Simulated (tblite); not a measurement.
Parent: `[CH3:1][SiH2:2][SiH2:3][F:4]` with C1–Si2–Si3–F4 159°, CH7FSi2.

The geometries are computed with GFN2-xTB (gas phase). One conformer each, not checked by frequencies here.

```json
{"coordinate of the parent": "C1–Si2", "value": "1.900 Å"}
{"coordinate of the parent": "Si2–Si3", "value": "2.307 Å"}
{"coordinate of the parent": "Si3–F4", "value": "1.617 Å"}
{"coordinate of the parent": "C1–Si2–Si3", "value": "109.7°"}
{"coordinate of the parent": "Si2–Si3–F4", "value": "107.4°"}
```

**Question.** How does the shared frame change in `[CH3:1][SiH2:2][Si@H:3]([F:4])[c:5]1[cH:6][cH:7][n:8][cH:9][cH:10]1` with C1–Si2–Si3–F4 146°, Si2–Si3–C5–C6 -75°, C6H10FNSi2? Atoms pair as C1 = C1, Si2 = Si2, Si3 = Si3, F4 = F4 (parent first).

**Answer.** 
```
    parent    relative  value in the relative  change
    C1–Si2      C1–Si2                1.900 Å   0.000
   Si2–Si3     Si2–Si3                2.313 Å  +0.006
    Si3–F4      Si3–F4                1.623 Å  +0.006
C1–Si2–Si3  C1–Si2–Si3                 109.4°    -0.3
Si2–Si3–F4  Si2–Si3–F4                 108.4°    +1.0
```

Of the parent's bonds, Si2–Si3 and Si3–F4 change most and about equally (+0.006 Å). Bonds of the relative outside the shared frame: Si3–C5 1.891, C5–C6 1.393, C6–C7 1.384, C7–N8 1.323, N8–C9 1.322, C9–C10 1.385, C5–C10 1.392 Å. Point group C1 → C1.

Cost: of two timed runs behind this (GFN2-xTB geometry optimisation; inputs of 11 to 20 atoms), the shorter took 0.16 s of wall time and the longer 3.3 s, on one thread of Arm Neoverse N1 or Arm Neoverse V2. The hosts were shared, so the times are rough.
